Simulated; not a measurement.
Geometry optimisation of trans-FeF2(en)2 (C₄H₁₆F₂FeN₄).

```yaml
crystal:
  periodic: [false, false, false]
  atoms:
    - {symbol: C, position_ang: [2.629860, 1.604750, -0.268930]}
    - {symbol: C, position_ang: [1.621460, 2.624680, 0.249190]}
    - {symbol: C, position_ang: [-2.631040, -1.608640, -0.247970]}
    - {symbol: C, position_ang: [-1.614850, -2.625780, 0.260290]}
    - {symbol: F, position_ang: [0.004300, 0.008330, 1.895390]}
    - {symbol: F, position_ang: [-0.018980, 0.005300, -1.889100]}
    - {symbol: Fe, position_ang: [-0.000840, 0.000860, 0.004190]}
    - {symbol: N, position_ang: [2.265690, 0.269700, 0.207130]}
    - {symbol: N, position_ang: [0.279870, 2.265880, -0.211970]}
    - {symbol: N, position_ang: [-2.266960, -0.272780, 0.225540]}
    - {symbol: N, position_ang: [-0.278820, -2.262690, -0.213780]}
    - {symbol: H, position_ang: [2.372950, 0.235610, 1.214710]}
    - {symbol: H, position_ang: [2.889390, -0.412610, -0.204030]}
    - {symbol: H, position_ang: [3.638800, 1.875810, 0.074480]}
    - {symbol: H, position_ang: [2.622960, 1.593570, -1.363450]}
    - {symbol: H, position_ang: [1.619670, 2.627120, 1.343810]}
    - {symbol: H, position_ang: [1.896710, 3.628690, -0.105090]}
    - {symbol: H, position_ang: [0.234700, 2.371440, -1.219250]}
    - {symbol: H, position_ang: [-0.395440, 2.892440, 0.206230]}
    - {symbol: H, position_ang: [-2.370510, -0.236930, 1.233430]}
    - {symbol: H, position_ang: [-2.892180, 0.408470, -0.184980]}
    - {symbol: H, position_ang: [-3.636070, -1.883290, 0.103930]}
    - {symbol: H, position_ang: [-2.633570, -1.596600, -1.342510]}
    - {symbol: H, position_ang: [-1.602630, -2.628860, 1.354840]}
    - {symbol: H, position_ang: [-1.890280, -3.630460, -0.091950]}
    - {symbol: H, position_ang: [-0.245860, -2.362180, -1.222230]}
    - {symbol: H, position_ang: [0.401680, -2.891850, 0.192090]}
basis:
  gaussian: {orbitals: def2-SVP}
magnetization: {spin_polarized: true, initial_magnetization: 4}
hamiltonian: {xc: r2scan, dispersion: d4}
scf: {lower_state_search: "off"}
output: {orbitals: {seedname: orbitals}}
relax: {f_tol: 0.03, max_steps: 70}
```

```sh
$ dft run in.yaml --threads 2 --pin off --events-out ev --progress --plain --max-ram 22528MiB --backend cuda --devices 0, --max-vram 18GiB
```

Output, abridged:

```
Functional definition: r2SCAN
mean field -50169.29102551 eV, -1843.6874392206 hartree, gradient 7.7e-6 eV, S^2 6.008106; 0 other end points of the search recorded, 0 dependent functions left out
relax step   1: F+E_penalty+E_count = -50169.50075034 eV  Δ(F+E_penalty+E_count) = +0.000e0 eV  max|allowed force component| = 5.434e-1 eV/Å  Δτ_max = 0.0000 Å  (23 SCF iters, accepted)
mean field -50169.43802938 eV, -1843.6928415133 hartree, gradient 1.5e-6 eV, S^2 6.008135; 0 other end points of the search recorded, 0 dependent functions left out
relax step   2: F+E_penalty+E_count = -50169.64986202 eV  Δ(F+E_penalty+E_count) = -1.491e-1 eV  max|allowed force component| = 2.503e-1 eV/Å  Δτ_max = 0.1165 Å  (27 SCF iters, accepted)
mean field -50169.47518508 eV, -1843.6942069600 hartree, gradient 1.8e-6 eV, S^2 6.008179; 0 other end points of the search recorded, 0 dependent functions left out
relax step   3: F+E_penalty+E_count = -50169.68896178 eV  Δ(F+E_penalty+E_count) = -3.910e-2 eV  max|allowed force component| = 2.018e-1 eV/Å  Δτ_max = 0.1157 Å  (25 SCF iters, accepted)
mean field -50169.49163408 eV, -1843.6948114495 hartree, gradient 3.9e-6 eV, S^2 6.007967; 0 other end points of the search recorded, 0 dependent functions left out
relax step   4: F+E_penalty+E_count = -50169.70538810 eV  Δ(F+E_penalty+E_count) = -1.643e-2 eV  max|allowed force component| = 1.518e-1 eV/Å  Δτ_max = 0.0771 Å  (23 SCF iters, accepted)
mean field -50169.49626606 eV, -1843.6949816719 hartree, gradient 3.7e-6 eV, S^2 6.007938; 0 other end points of the search recorded, 0 dependent functions left out
relax step   5: F+E_penalty+E_count = -50169.70993028 eV  Δ(F+E_penalty+E_count) = -4.542e-3 eV  max|allowed force component| = 7.592e-2 eV/Å  Δτ_max = 0.0247 Å  (24 SCF iters, accepted)
mean field -50169.50836655 eV, -1843.6954263564 hartree, gradient 1.4e-6 eV, S^2 6.007693; 0 other end points of the search recorded, 0 dependent functions left out
relax step   6: F+E_penalty+E_count = -50169.72125241 eV  Δ(F+E_penalty+E_count) = -1.132e-2 eV  max|allowed force component| = 1.073e-1 eV/Å  Δτ_max = 0.1554 Å  (28 SCF iters, accepted)
mean field -50169.51220321 eV, -1843.6955673511 hartree, gradient 1.7e-6 eV, S^2 6.007664; 0 other end points of the search recorded, 0 dependent functions left out
relax step   7: F+E_penalty+E_count = -50169.72459620 eV  Δ(F+E_penalty+E_count) = -3.344e-3 eV  max|allowed force component| = 3.242e-2 eV/Å  Δτ_max = 0.0413 Å  (31 SCF iters, accepted)
mean field -50169.51291515 eV, -1843.6955935144 hartree, gradient 3.7e-6 eV, S^2 6.007703; 0 other end points of the search recorded, 0 dependent functions left out
relax step   8: F+E_penalty+E_count = -50169.72526080 eV  Δ(F+E_penalty+E_count) = -6.646e-4 eV  max|allowed force component| = 1.812e-2 eV/Å  Δτ_max = 0.0195 Å  (26 SCF iters, accepted)
Total energy: -50169.72529466 eV, -1843.7033983177 hartree
Atom 0 at     2.621093     1.558193    -0.164136 Å, force    -0.016185     0.011384    -0.000670 eV/Å
Atom 1 at     1.564604     2.613184     0.142544 Å, force     0.012236    -0.006912    -0.000566 eV/Å
Atom 2 at    -2.618513    -1.550877    -0.145800 Å, force     0.009201    -0.012215    -0.000962 eV/Å
Atom 3 at    -1.570442    -2.617246     0.150230 Å, force    -0.011399     0.013978    -0.000560 eV/Å
Atom 4 at     0.019761     0.014318     1.934743 Å, force     0.010933     0.004404    -0.001958 eV/Å
Atom 5 at    -0.023622    -0.009921    -1.914437 Å, force    -0.004753    -0.011074    -0.018124 eV/Å
Atom 6 at    -0.000586     0.000648     0.011288 Å, force    -0.003773     0.003774    -0.003752 eV/Å
Atom 7 at     2.206466     0.257584     0.346371 Å, force    -0.006075    -0.001408     0.003643 eV/Å
Atom 8 at     0.264206     2.197800    -0.368475 Å, force     0.006128    -0.000098     0.007212 eV/Å
Atom 9 at    -2.198085    -0.259812     0.384591 Å, force     0.004746    -0.005238    -0.000092 eV/Å
Atom 10 at    -0.265771    -2.202603    -0.349633 Å, force     0.001005     0.000962     0.003430 eV/Å
Atom 11 at     1.997875     0.270601     1.352118 Å, force     0.009464     0.001254     0.014129 eV/Å
Atom 12 at     2.902099    -0.461790     0.158157 Å, force     0.003318    -0.008139     0.000295 eV/Å
Atom 13 at     3.593169     1.913023     0.236498 Å, force    -0.000505    -0.001523     0.002605 eV/Å
Atom 14 at     2.732503     1.468686    -1.259992 Å, force     0.005196     0.000213    -0.003145 eV/Å
Atom 15 at     1.473858     2.723154     1.238345 Å, force    -0.000389     0.004150     0.003915 eV/Å
Atom 16 at     1.918272     3.585830    -0.257553 Å, force    -0.000442     0.001251    -0.001637 eV/Å
Atom 17 at     0.277204     1.987120    -1.373520 Å, force    -0.004196    -0.001122    -0.000848 eV/Å
Atom 18 at    -0.454548     2.894924    -0.183433 Å, force    -0.007322     0.007079     0.000468 eV/Å
Atom 19 at    -1.990280    -0.287251     1.389747 Å, force    -0.005425     0.002036     0.006280 eV/Å
Atom 20 at    -2.891368     0.464830     0.208161 Å, force    -0.005095     0.007930    -0.000271 eV/Å
Atom 21 at    -3.594702    -1.904565     0.245452 Å, force    -0.001393     0.000994     0.002148 eV/Å
Atom 22 at    -2.723031    -1.444000    -1.240632 Å, force    -0.003937     0.000786    -0.003756 eV/Å
Atom 23 at    -1.486209    -2.745039     1.244759 Å, force    -0.000579    -0.005291     0.003268 eV/Å
Atom 24 at    -1.929052    -3.581614    -0.265473 Å, force     0.000969     0.000608    -0.002075 eV/Å
Atom 25 at    -0.274392    -1.981293    -1.352911 Å, force     0.000758    -0.002498    -0.008884 eV/Å
Atom 26 at     0.449500    -2.903903    -0.166998 Å, force     0.007513    -0.005285    -0.000094 eV/Å
Dipole moment:    -0.001956     0.001715    -0.006475 e Å
Checks for a lower state left out: stability, starts, cluster_reference, orbital_swaps, neighbouring_geometries, increment
```

Hardware: 2 threads of AMD EPYC 7R13 on a shared host and a share (18 GiB) of an NVIDIA H100 80GB HBM3. Wall time 33 s, peak host memory 1 GiB.
